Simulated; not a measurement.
Am III, configuration [Rn] 5f7.

Calculated with a radial shooting solver on a logarithmic mesh with Libxc functionals: non-relativistic Kohn-Sham, PBE, spin-unpolarised, spherical densities, point nucleus; relativity is left out, which matters for an element this heavy.

Energy parts (hartree):
part                       energy
total                 -27699.4988
kinetic                27694.0984
electron-nucleus      -65679.8154
Hartree                10744.8970
exchange-correlation    -458.6788

Orbitals (lengths in bohr, moments of r in powers of bohr; <r^-3> diverges for s and p1/2):
| orbital | occ. | eigenvalue (hartree) | <r^-3> | <r^4> |
|---|---|---|---|---|
| 1s | 2 | -3946.614 | - | 2.880e-07 |
| 2s | 2 | -689.2078 | - | 0.00004482 |
| 2p | 6 | -667.5622 | 31110 | 0.00002773 |
| 3s | 2 | -175.7051 | - | 0.001427 |
| 3p | 6 | -165.0439 | 7090 | 0.001234 |
| 3d | 10 | -145.1269 | 1295 | 0.0007821 |
| 4s | 2 | -45.26595 | - | 0.02696 |
| 4p | 6 | -40.28811 | 1858 | 0.02754 |
| 4d | 10 | -30.99242 | 313.0 | 0.02814 |
| 4f | 14 | -18.06813 | 82.00 | 0.02745 |
| 5s | 2 | -10.12841 | - | 0.4617 |
| 5p | 6 | -8.16369 | 454.1 | 0.5548 |
| 5d | 10 | -4.71189 | 64.06 | 0.8946 |
| 5f | 7 | -0.79256 | 8.568 | 6.321 |
| 6s | 2 | -1.76683 | - | 12.61 |
| 6p | 6 | -1.23424 | 67.10 | 21.33 |

The highest occupied level is 5f at -21.567 eV. Summed over all electrons, <r^2> = 58.08 bohr^2, which gives a Langevin (diamagnetic) susceptibility term of -46 x 10^-6 cm^3/mol. The density falls to 0.001 e/bohr^3 at r = 3.70 bohr.

Run time: the run behind this took 0.13 s of wall time on one thread (processor not recorded).
